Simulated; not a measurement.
A set of 12 reactions (redistribution), with CCSD(T)/CBS values in kJ/mol:

```json
{"reaction": "`F[SiH2]O[SiH3]` + `C=[CH][GaH][F]` → `C=C[SiH](F)O[SiH3]` + `[F][GaH2]`", "ΔE": "-4.7"}
{"reaction": "`B[SiH2]CS[SiH3]` + `C[SiH](N)S` → `B[SiH](C)S` + `N[SiH2]CS[SiH3]`", "ΔE": "3.2"}
{"reaction": "`[OH][SnH]([Cl])[Cl]` + `C[O][Cd][F]` → `C[O][SnH]([OH])[Cl]` + `[F][Cd][Cl]`", "ΔE": "-61.7"}
{"reaction": "`B[SiH](F)S` + `CC[Si](F)(F)Cl` → `B[SiH](F)CC` + `F[Si](F)(S)Cl`", "ΔE": "29.9"}
{"reaction": "`[SiH3][CH]1[AlH][GeH2]1` + `[F][GeH2][O][SiH3]` → `[SiH3][O][GeH2][SiH3]` + `F[CH]1[AlH][GeH2]1`", "ΔE": "232.1"}
{"reaction": "`C[SiH2]B(F)F` + `C=C[SiH2][SiH2]F` → `C[SiH2][SiH2][SiH2]F` + `C=CB(F)F`", "ΔE": "-56.3"}
{"reaction": "`N#C[SiH2]CF` + `BC[SiH](F)Cl` → `BC[SiH2]CF` + `N#C[SiH](F)Cl`", "ΔE": "18.1"}
{"reaction": "`CO[SiH2]S[SiH2]F` + `F[SiH](S)[GeH3]` → `F[SiH2][SiH](F)S` + `CO[SiH2][S][GeH3]`", "ΔE": "47.1"}
{"reaction": "`[SiH3]N[SiH2][SeH]` + `N#CBF` → `N#C[SiH2]N[SiH3]` + `FB[SeH]`", "ΔE": "-8.9"}
{"reaction": "`O[Si@H](F)C[Si@H](O)F` + `N=[C]1[CH2][GeH]1[OH]` → `O[SiH](O)C[SiH](O)F` + `N=[C]1[CH2][GeH]1[F]`", "ΔE": "12.8"}
{"reaction": "`C[S][Mg][NH2]` + `C[S][Zn][Cl]` → `[NH2][Mg][Cl]` + `C[S][Zn][S]C`", "ΔE": "-36.2"}
{"reaction": "`F[SiH2]C[SiH](F)F` + `[CH3][AlH][CH2][GeH3]` → `[CH3][AlH][CH2][SiH2]F` + `F[SiH](F)[CH2][GeH3]`", "ΔE": "-7.0"}
```

Isolated molecules relaxed with PBE0-D4/def2-TZVP; ΔE leaves out vibrations. CBS: MP2 limit from def2 TZ/QZ plus the TZ coupled-cluster correction, frozen cores. This one scheme is used for every species. Functionals use def2-TZVPP. B3LYP here is the variant with VWN-RPA as its local correlation; programs differ in this. def2 core potentials past Kr. For Cd, Ga, Ge, Mg, Se, Sn outer-core shells are correlated without core-valence functions, which leaves a few kJ/mol of doubt a bond. Scalar relativity is left out up to krypton. One conformer a species, not always the lowest. Close contacts that the SMILES don't draw, and that count in the energies: S···B 2.08 Å in `B[SiH](F)S`; H···Al 1.92 Å in `[SiH3][CH]1[AlH][GeH2]1`.

(1) Give the mean, mean absolute and largest difference (level minus CCSD(T)/CBS, kJ/mol) for: PBE-D4, PBE0-D4, B3LYP-D4, ωB97M-V, B2PLYP, PBE, PBE0, HF/def2-TZVPP, MP2/def2-TZVPP, SCS-MP2/def2-TZVPP, CCSD/def2-TZVPP, HF/def2-QZVPP, SCS-MP2/def2-QZVPP, CCSD/CBS(def2). (Best estimate.)

The largest T1 diagnostic in the set is 0.018, for `C[O][Cd][F]` (customary mark 0.02).

CCSD(T)/CBS is a level of theory with its own doubt, and the functionals carry their triple-zeta basis error, so these figures describe this set and don't rank the functionals.

Results:

(1) The program gave:
| level | mean | mean absolute | largest |
| --- | --- | --- | --- |
| PBE-D4 | -0.7 | 9.0 | -30.0 |
| PBE0-D4 | -0.9 | 5.9 | 18.1 |
| B3LYP-D4 | -2.7 | 5.4 | -27.8 |
| ωB97M-V | -0.4 | 3.2 | 8.0 |
| B2PLYP | -1.0 | 2.9 | -12.6 |
| PBE | -0.8 | 8.7 | -33.9 |
| PBE0 | -0.9 | 5.5 | -18.7 |
| HF/def2-TZVPP | -6.2 | 8.7 | -52.3 |
| MP2/def2-TZVPP | 2.7 | 4.1 | 21.4 |
| SCS-MP2/def2-TZVPP | 0.9 | 3.1 | 10.8 |
| CCSD/def2-TZVPP | -1.1 | 1.9 | -7.7 |
| HF/def2-QZVPP | -6.0 | 8.8 | -53.6 |
| SCS-MP2/def2-QZVPP | 1.0 | 2.8 | 12.3 |
| CCSD/CBS(def2) | -0.9 | 1.5 | -9.1 |

Wall times of runs on species here (3 to 14 atoms): PBE-D4/def2-TZVPP single point (48 runs), 1.1 to 13 s each on 2 to 4 threads, plus one NVIDIA H100 GPU for 8 of the runs; B3LYP-D4/def2-TZVPP single point (48 runs), 1.4 to 13 s each on 2 to 4 threads, plus one NVIDIA H100 GPU for 8 of the runs; B97M-V/def2-TZVPP single point (29 runs), 4.1 to 23 s each on 2 to 4 threads, plus one NVIDIA H100 GPU for 2 of the runs; wB97M-V/def2-TZVPP single point (48 runs), 2.6 to 31 s each on 2 to 4 threads, plus one NVIDIA H100 GPU for 8 of the runs; PBE0-D4/def2-TZVP relaxation (48 runs), 6 s to 2.4 min each on 2 to 4 threads, plus one NVIDIA H100 GPU for 10 of the runs; PBE0-D4/def2-TZVP vibrational analysis (28 runs), 25 s to 5.8 min each on 2 to 4 threads, plus one NVIDIA H100 GPU for 2 of the runs. They ran on various AMD EPYC, Arm Neoverse and Intel Xeon processors (where recorded). Some hosts and some GPUs were shared with other jobs. The program was a development build.
